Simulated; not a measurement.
Program: an electronic-structure code.

input.yaml

```yaml
crystal:
  periodic: [false, false, false]
  atoms:
    - { symbol: B, position_ang: [0.042044, -0.542256, -0.130107] }
    - { symbol: Cl, position_ang: [0.626741, -1.292807, 1.379422] }
    - { symbol: O, position_ang: [0.851535, 0.182812, -0.924193] }
    - { symbol: H, position_ang: [1.697732, 0.374397, -0.491257] }
    - { symbol: Cl, position_ang: [-1.567173, -0.948119, -0.728436] }
    - { symbol: O, position_ang: [-0.639255, 1.570531, 1.172997] }
    - { symbol: Si, position_ang: [-1.567667, 2.741407, 0.412866] }
    - { symbol: H, position_ang: [-2.939356, 2.25797, 0.096199] }
    - { symbol: H, position_ang: [-1.691451, 3.957997, 1.268169] }
    - { symbol: H, position_ang: [-0.836586, 3.075255, -0.830386] }
    - { symbol: H, position_ang: [-0.971563, 1.238613, 2.019425] }
basis:
  gaussian: { orbitals: "6-31G*" }
hamiltonian:
  xc: r2scan
neb:
  order_check: false
  images: 9
  f_tol: 0.5
  max_iterations: 8
  final_atoms:
    - { symbol: B, position_ang: [-0.22875356, 0.32916197, -0.56956702] }
    - { symbol: Cl, position_ang: [0.65757688, 0.65266787, 3.30632665] }
    - { symbol: O, position_ang: [0.69255776, -0.60768767, -0.25722942] }
    - { symbol: H, position_ang: [0.90600678, -1.19346418, -0.99672051] }
    - { symbol: Cl, position_ang: [-0.93914291, 0.41937681, -2.21353742] }
    - { symbol: O, position_ang: [-0.60959559, 1.20657287, 0.39412704] }
    - { symbol: Si, position_ang: [-1.70657139, 2.49122346, 0.36463486] }
    - { symbol: H, position_ang: [-3.06247792, 1.98370008, 0.0434541] }
    - { symbol: H, position_ang: [-1.6675095, 3.06151046, 1.7290106] }
    - { symbol: H, position_ang: [-1.27318281, 3.49382207, -0.63867395] }
    - { symbol: H, position_ang: [0.23609327, 0.77891625, 2.08287409] }
  initial_path: idpp
  relax_end_points: true
```

Command:

```bash
$ dft run input.yaml --threads 4 --pin off --max-ram 5120MiB --backend cpu --events-out ev --progress --plain --runs-dir out
```

**Question.** What happens when this is run?

**Answer.** The program refused the input.

```
Error: invalid value for `basis.gaussian`: such a run doesn't read neb.relax_end_points; remove what it names
```

The r2SCAN/6-31G* path search behind this (11 atoms in its input) lasted 0.02 s of wall time on 4 threads of Arm Neoverse V2. The host was shared, and the program was a development build.
